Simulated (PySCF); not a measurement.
Isomers of C4H7F3O2Si, one GFN2-xTB conformer each. Single-point energies are computed at PBE0/pcSseg-1 (PySCF, gas phase, no added dispersion term), electronic only.

```csv
SMILES,GFN2-xTB relative energy (kcal/mol)
FC(F)(F)OC1(O[SiH3])CC1,12.2
C=CO[SiH2]OCC(F)(F)F,0.0
```

Conformers: `[F:1][C:2]([F:3])([F:4])[O:5][C:6]1([O:7][SiH3:8])[CH2:9][CH2:10]1` with C2–O5–C6–O7 65°, O5–C6–O7–Si8 64°; `[CH2:1]=[CH:2][O:3][SiH2:4][O:5][CH2:6][C:7]([F:8])([F:9])[F:10]` with C1–C2–O3–Si4 -2°, C2–O3–Si4–O5 -179°, O3–Si4–O5–C6 -170°, Si4–O5–C6–C7 -46°.

**Question.** What does PBE0/pcSseg-1 give for the same structures?

**Answer.** 
```tsv
SMILES	PBE0/pcSseg-1 E (Eh)	PBE0/pcSseg-1 (kcal/mol)	GFN2-xTB (kcal/mol)	point group
C=CO[SiH2]OCC(F)(F)F	-895.33610	0.0	0.0	C1
FC(F)(F)OC1(O[SiH3])CC1	-895.29791	24.0	12.2	C1
```

Both levels put the same isomer lowest. As drawn, the lower has a C=C bond outside aromatic rings, which the higher lacks; the higher has a three-membered ring, which the lower lacks.

**Question.** Which frontier levels, dipoles and rotational constants go with these structures?

**Answer.** 
```csv
SMILES,"HOMO (eV, PBE0/pcSseg-1)",LUMO (eV),dipole (D),"A, B, C (MHz)"
C=CO[SiH2]OCC(F)(F)F,-7.18,0.57,1.16,"3378, 495.9, 475.0"
FC(F)(F)OC1(O[SiH3])CC1,-8.06,0.16,2.74,"1593, 957.5, 714.9"
```

Run times: of two timed runs behind this (PBE0/pcSseg-1 NMR shielding; inputs of 17 atoms), the shorter took 40 s of wall time and the longer 51 s, on one thread of Arm Neoverse V1 (where recorded). Some hosts were shared with other jobs.
